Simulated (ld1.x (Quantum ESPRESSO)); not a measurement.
Cutoff test, copper (Cu), TM

- Element: Cu (Z = 29)
- Generator: ld1.x (Quantum ESPRESSO) 7.5
- Type: norm-conserving Troullier–Martins (Kleinman–Bylander form)
- Functional: Wu–Cohen
- Relativity: scalar-relativistic
- Frozen core: [Ar]
- Valence charge: 11
- Reference configuration: 3d10 4s0.5 4p0 (charge +0.5)
- Partial waves: 4s (bound): rc 2.15 bohr; 3d (bound): rc 1.60 bohr; 4p (bound, empty): rc 3.40 bohr
- Local potential: the p channel
- Core correction: Bessel-smoothed model core inside 1.50 bohr

The pseudo-atom Hamiltonian at the reference potential is diagonalised in spherical Bessel functions j_l(qr) that vanish at 20 bohr, with q² up to the cutoff. All-electron valence levels (Ry): 4s -0.5915, 3d -0.6730, 4p -0.2425.

How do the lowest levels (Ry) of each channel move with the cutoff, and are there ghosts?

| cutoff (Ry) | s #1 | s #2 | s #3 | d #1 | d #2 | p #1 | p #2 | f #1 | f #2 | Σ f·Δε (mRy) |
| --- | --- | --- | --- | --- | --- | --- | --- | --- | --- | --- |
| 8 | -22.4397 | -0.5847 | -0.0987 | -0.0311 | 0.0515 | -0.2424 | -0.0384 | 0.0368 | 0.1513 | 6422.6 |
| 18 | -26.1581 | -0.5897 | -0.0998 | -0.0312 | 0.0512 | -0.2425 | -0.0384 | 0.0368 | 0.1513 | 6418.4 |
| 30 | -28.7026 | -0.5914 | -0.1001 | -0.0318 | 0.0500 | -0.2425 | -0.0384 | 0.0368 | 0.1513 | 6412.1 |
| 50 | -28.9563 | -0.5915 | -0.1001 | -0.0974 | -0.0108 | -0.2425 | -0.0384 | 0.0368 | 0.1513 | 5755.8 |
| 70 | -28.9896 | -0.5915 | -0.1001 | -0.5593 | -0.0265 | -0.2425 | -0.0384 | 0.0368 | 0.1513 | 1136.9 |
| 110 | -29.0000 | -0.5915 | -0.1001 | -0.6718 | -0.0271 | -0.2425 | -0.0384 | 0.0368 | 0.1513 | 11.3 |
| 160 | -29.0005 | -0.5915 | -0.1001 | -0.6727 | -0.0271 | -0.2425 | -0.0384 | 0.0368 | 0.1513 | 3.2 |
| 260 | -29.0006 | -0.5915 | -0.1001 | -0.6730 | -0.0271 | -0.2425 | -0.0384 | 0.0368 | 0.1513 | 0.0 |
| 400 | -29.0006 | -0.5915 | -0.1001 | -0.6730 | -0.0271 | -0.2425 | -0.0384 | 0.0368 | 0.1513 | 0.0 |

Result: ghost state, extra bound levels that the all-electron valence spectrum of the same l lacks: s at -394.6 eV (a true bound ghost makes a file unfit for plane-wave use); 10 mRy is reached at 120 Ry and 1 mRy at 200 Ry.

Its largest configuration-test error is -3768 meV.

Timing: the run behind this needed 2.4 s of wall time on one thread (processor not recorded).
